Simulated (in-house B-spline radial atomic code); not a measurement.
The outermost shell (largest non-relativistic mean radius) with and without relativity; Dirac values are averaged over j. Computed with an all-electron radial atomic-structure program (B-spline basis): non-relativistic Hartree-Fock and Dirac-Hartree-Fock, averages of the configuration (point nuclei without relativity, finite nuclei with it).

For ions that NIST doesn't list, the configuration is carried over from the isoelectronic series.

| ion | configuration | outermost shell | radius non-relativistic (bohr) | radius Dirac (bohr) | radius change (%) | level non-relativistic (eV) | level Dirac (eV) | spin-orbit splitting (eV) |
| --- | --- | --- | --- | --- | --- | --- | --- | --- |
| Si6+ | [He] 2s2 2p4 | 2s | 0.53279 | 0.53104 | -0.32752 | -294.278 | -295.23 | - |
| Ge6+ | [Ar] 3d8 | ? | ? | ? | ? | ? | ? | ? |
| Sn6+ | [Kr] 4d8 | ? | ? | ? | ? | ? | ? | ? |
| Pb6+ | [Xe] 4f14 5d8 | 5d | 1.1822 | 1.191 | 0.74949 | -106.019 | -103.9 | 3.0966 |
| Fl6+ | [Rn] 5f14 6d6 7s2 | 7s | 2.2478 | 1.8485 | -17.765 | -66.933 | -83.074 | - |

(1) Fill in the row of Ge6+.

(2) Fill in the row of Sn6+.

## Answers

(1) outermost shell: 3d; radius non-relativistic (bohr): 0.65059; radius Dirac (bohr): 0.65237; radius change (%): 0.27361; level non-relativistic (eV): -150.121; level Dirac (eV): -149.31; spin-orbit splitting (eV): 0.70811.

(2) outermost shell: 4d; radius non-relativistic (bohr): 1.0016; radius Dirac (bohr): 1.0065; radius change (%): 0.48975; level non-relativistic (eV): -118.088; level Dirac (eV): -116.93; spin-orbit splitting (eV): 1.2479.

Cost: 10 timed runs behind this took 0.04 to 1.8 s of wall time each (median 0.36 s), on one thread (processor not recorded).
